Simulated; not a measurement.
The gradient vanishes at this geometry of Si(Me)3(Vi) (point group Cs).

```xyz
18

C      2.1823    -0.8762     1.0962
C      1.5463     0.2000     0.5895
Si    -0.2108     0.1776    -0.1267
C     -0.6498     1.9302    -0.6994
C     -1.4318    -0.3953     1.2082
C     -0.2803    -1.0222    -1.5952
H      3.2075    -0.8231     1.5043
H      1.7092    -1.8749     1.1307
H      2.0978     1.1610     0.5950
H     -1.6737     1.9689    -1.1252
H      0.0536     2.2846    -1.4812
H     -0.6083     2.6502     0.1440
H     -1.4255     0.2931     2.0780
H     -2.4677    -0.4381     0.8118
H     -1.1682    -1.4072     1.5792
H      0.4128    -0.7074    -2.4020
H      0.0099    -2.0472    -1.2846
H     -1.3034    -1.0739    -2.0226
```
Charge 0, spin multiplicity 1.

A frequency calculation with PBE/def2-SVP, unrestricted follows. What does it show?

First-order saddle, 71i cm⁻¹. Modes (cm⁻¹): 71i, 135, 151, 162, 170, 171, 195, 210, 217, 337, 493, 563, 651, 653, 669, 673, 738, 741, 826, 827, 843, 931, 978, 1007, 1210, 1212, 1220, 1233, 1373, 1374, 1378, 1379, 1388, 1389, 1396, 1619, 2969, 2970, 2971, 3035, 3048, 3066, 3067, 3067, 3068, 3071, 3072, 3124. The lowest imaginary mode moves mainly H8, H9. Stepping along it and relaxing lowers the energy by 4.79 kJ/mol: the bonds are kept, in a shape that is tetrahedral (that point against this one: another conformation, C–C–Si–C torsions 0/121° against 60/180°), and the point group is then Cs (minimum). At this point <S²> = 0.00.
